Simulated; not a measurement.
Consider the redistribution: `[OH][Zn][SiH3]` + `ClC[TeH]` → `[SiH3][Zn][Cl]` + `OC[TeH]`.

Gas-phase electronic energies from the program, PBE0-D4/def2-TZVP geometries. CCSD(T)/CBS adds triple-zeta CCSD(T) − MP2 to the extrapolated MP2 energy (def2 sets, frozen cores). DFT in def2-TZVPP. def2 core potentials past Kr. For Te outer-core shells are correlated without core-valence functions, which leaves a few kJ/mol of doubt a bond. Scalar relativity is left out up to krypton. One conformer a species, not always the lowest.

`[OH][Zn][SiH3]`:

Cartesian coordinates in Å:
```
O 1.584 2.271 0.175
Zn 0.560 0.814 0.071
Si -0.883 -1.028 0.036
H 2.381 2.300 -0.356
H -2.308 -0.597 0.012
H -0.689 -1.893 1.232
H -0.644 -1.867 -1.171
```

`ClC[TeH]`:

```xyz
6

Cl   -1.511   -0.497    1.415
C    -0.097   -0.383    0.364
Te   -0.288    1.367   -0.879
H     0.788   -0.297    0.987
H    -0.057   -1.273   -0.256
H     1.166    1.083   -1.630
```

`[SiH3][Zn][Cl]`:

```xyz
6

Si   -0.040   -0.634    0.600
Zn    0.068    1.070   -1.015
Cl    0.164    2.605   -2.468
H     1.012   -0.443    1.635
H    -1.365   -0.631    1.276
H     0.160   -1.968   -0.028
```

`OC[TeH]`:

```xyz
7

O     1.206   -0.326   -0.796
C     0.489    0.138    0.298
Te   -1.363   -0.931    0.714
H     0.650   -0.278   -1.579
H     0.204    1.190    0.225
H     1.110   -0.005    1.181
H    -2.296    0.212   -0.042
```

Task: Is it downhill or uphill in electronic energy at CCSD(T)/CBS, and by how much? (An estimate is asked.)

Result: The calculation gave: Downhill: ΔE = -0.84 eV.

Task: What do these levels give: r2SCAN-D4, ωB97X-V, ωB97M-V, BLYP, CCSD/def2-SVP, HF/CBS(def2)? (Estimate.)

Result: The calculation gave: r2SCAN-D4 -0.94, ωB97X-V -0.89, ωB97M-V -0.90, BLYP -0.86, CCSD/def2-SVP -1.08, HF/CBS(def2) -1.14 eV.

Largest T1 diagnostic among the species: 0.016.

Leaving LDA and LC-ωPBE aside and taking each functional with its dispersion term where it has one, the values, not all of them listed here, spread over 0.16 eV, from BHLYP-D4 to BLYP-D4. From r2SCAN to r2SCAN0 (25 % exact exchange), in def2-TZVPP and without D4, ΔE moves by −0.06 eV. At CCSD(T), def2-SVP lies −0.22 eV from the extrapolated value and def2-TZVPP −0.01 eV.

Wall-clock times of runs on species here (6 to 7 atoms): BLYP-D4/def2-TZVPP single point (4 runs), 1.8 to 3.4 s each; CCSD(T)/def2-SVP single point (2 runs), 2.2 to 2.9 s each; BHLYP-D4/def2-TZVPP single point (4 runs), 2.9 to 5.5 s each; B97M-V/def2-TZVPP single point (4 runs), 8.5 to 12 s each; PBE0-D4/def2-TZVP relaxation (4 runs), 12 to 51 s each; PBE0-D4/def2-TZVP vibrational analysis (4 runs), 71 s to 2.5 min each. They ran on 2 threads of various AMD EPYC and Arm Neoverse processors. The hosts were shared, and the program was a development build.
